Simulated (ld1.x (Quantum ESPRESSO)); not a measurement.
**cobalt PAW: all-electron and pseudo phase curves**

* Element: Co
* Generator: ld1.x (Quantum ESPRESSO) 7.5
* Type: PAW
* Functional: PBE
* Relativity: scalar-relativistic
* Frozen core: [Ne] 3s2
* Valence charge: 15
* Reference configuration: 3p6 3d7 4s2 4p0
* Partial waves: 4s (bound): rcut 1.70, rcutus 2.20 bohr; 4s channel at 1.65 Ry: rcut 1.70, rcutus 2.20 bohr; 3p (bound): rcut 1.15, rcutus 1.30 bohr; 4p (bound, empty): rcut 1.15, rcutus 1.30 bohr; 3d (bound): rcut 1.85, rcutus 2.00 bohr; 3d channel at 0.95 Ry: rcut 1.85, rcutus 2.00 bohr; 4f channel at -0.05 Ry: rcut 1.30, rcutus 1.65 bohr
* Local potential: all-electron potential smoothed inside 1.80 bohr (lloc = -1)
* Core correction: Bessel-smoothed model core inside 0.65 bohr
* Augmentation charge: PSQ, inside the norm-conserving radii

The phase is arctan(r·u′/u) with u = r·R(r), unwrapped; energies in Ry, scanned from -7 to 5 Ry. A pole is an energy at which the radial function vanishes at the test radius. The pseudo phase is shifted by a multiple of π to meet the all-electron one at the reference energy, and phase errors are pseudo minus all-electron; the curves can meet again beyond the range given. Levels narrower than the energy grid can be missing from the lists of poles.

**Question.** For each channel, where are the poles, and over which energies does the pseudopotential scatter like the atom?

**Answer.**

```tsv
channel	radius (bohr)	reference energy (Ry)	poles, all-electron	poles, pseudo	unbroken range about the reference energy with phases within 0.05 rad	phase error 1 Ry above the reference energy (rad)
s	2.39	-0.40	2.02	2.02, 4.68	below 4.2	-0.000
p	2.39	-0.09	-4.80, 3.15	-4.80, 3.15	the whole range	+0.000
d	2.39	-0.60	-0.45	-0.45	the whole range	+0.001
f	2.39	-0.05	none	none	the whole range	+0.000
```

Phases in the p channel:

| E (Ry) | all-electron | pseudo |
| --- | --- | --- |
| -7.00 | 1.404 | 1.404 |
| -6.74 | 1.401 | 1.401 |
| -6.48 | 1.397 | 1.397 |
| -6.22 | 1.392 | 1.392 |
| -5.96 | 1.387 | 1.387 |
| -5.70 | 1.380 | 1.380 |
| -5.44 | 1.372 | 1.372 |
| -5.18 | 1.357 | 1.357 |
| -4.92 | 1.279 | 1.279 |
| -4.66 | -1.733 | -1.733 |
| -4.40 | -1.764 | -1.764 |
| -4.14 | -1.777 | -1.777 |
| -3.88 | -1.788 | -1.788 |
| -3.62 | -1.798 | -1.798 |
| -3.36 | -1.809 | -1.809 |
| -3.10 | -1.821 | -1.821 |
| -2.84 | -1.834 | -1.834 |
| -2.58 | -1.849 | -1.849 |
| -2.32 | -1.867 | -1.867 |
| -2.06 | -1.888 | -1.888 |
| -1.80 | -1.913 | -1.913 |
| -1.54 | -1.944 | -1.944 |
| -1.28 | -1.983 | -1.983 |
| -1.02 | -2.035 | -2.035 |
| -0.76 | -2.105 | -2.105 |
| -0.50 | -2.207 | -2.207 |
| -0.24 | -2.365 | -2.365 |
| 0.02 | -2.621 | -2.621 |
| 0.28 | -3.030 | -3.030 |
| 0.54 | -3.535 | -3.535 |
| 0.80 | -3.942 | -3.942 |
| 1.06 | -4.196 | -4.196 |
| 1.32 | -4.353 | -4.353 |
| 1.58 | -4.456 | -4.456 |
| 1.84 | -4.528 | -4.528 |
| 2.10 | -4.582 | -4.582 |
| 2.36 | -4.623 | -4.623 |
| 2.62 | -4.657 | -4.657 |
| 2.88 | -4.686 | -4.686 |
| 3.14 | -4.712 | -4.711 |
| 3.40 | -4.734 | -4.734 |
| 3.66 | -4.756 | -4.755 |
| 3.92 | -4.776 | -4.776 |
| 4.18 | -4.796 | -4.796 |
| 4.44 | -4.817 | -4.816 |
| 4.70 | -4.839 | -4.838 |
| 4.96 | -4.862 | -4.861 |

Timing: the calculation behind this needed 2.5 s on one thread (processor not recorded).
